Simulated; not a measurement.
C₂H₃AuOSe⁺, that is Au(CO)(SeMe) with one electron fewer. The state is a doublet with charge 1. Geometry PBE-D4/def2-SVP, that of the neutral singlet; atoms count from 1.

```
atom   x (Å)   y (Å)   z (Å)
 Au1  -0.528  -0.459   1.382
  C2  -1.981  -1.569   2.019
  O3  -2.854  -2.232   2.370
 Se4   1.285   0.931   0.637
  C5   1.038   0.834  -1.329
  H6   1.136  -0.206  -1.689
  H7   1.845   1.450  -1.766
  H8   0.059   1.252  -1.625
```

In the def2 sets Au takes a core potential; there is no spin–orbit coupling.

Question: Estimate the Mulliken populations from the PBE0/def2-TZVP orbitals of the program.

Answer: 
```tsv
atom	charge (e)	spin (α − β)	d electrons
Au1	0.38	0.00	9.44
C2	0.14	0.00	–
O3	0.05	0.01	–
Se4	0.23	0.98	–
C5	-0.40	-0.04	–
H6	0.21	0.02	–
H7	0.21	0.00	–
H8	0.21	0.02	–
```
Mulliken values depend strongly on the basis.

Question: Where does the spin sit?

Answer: Summed by element: Au 0.00, C -0.04, O 0.01, Se 0.98, H 0.04, of 1 unpaired in all. Largest on single atoms: Se4 0.98, C5 -0.04, H8 0.02.

Question: And the Mayer bond orders between heavy atoms (over 0.3)?

Answer: Au1–C2 0.92 (1.94 Å); Au1–Se4 0.85 (2.40 Å); C2–O3 2.49 (1.15 Å); Se4–C5 1.00 (1.98 Å).
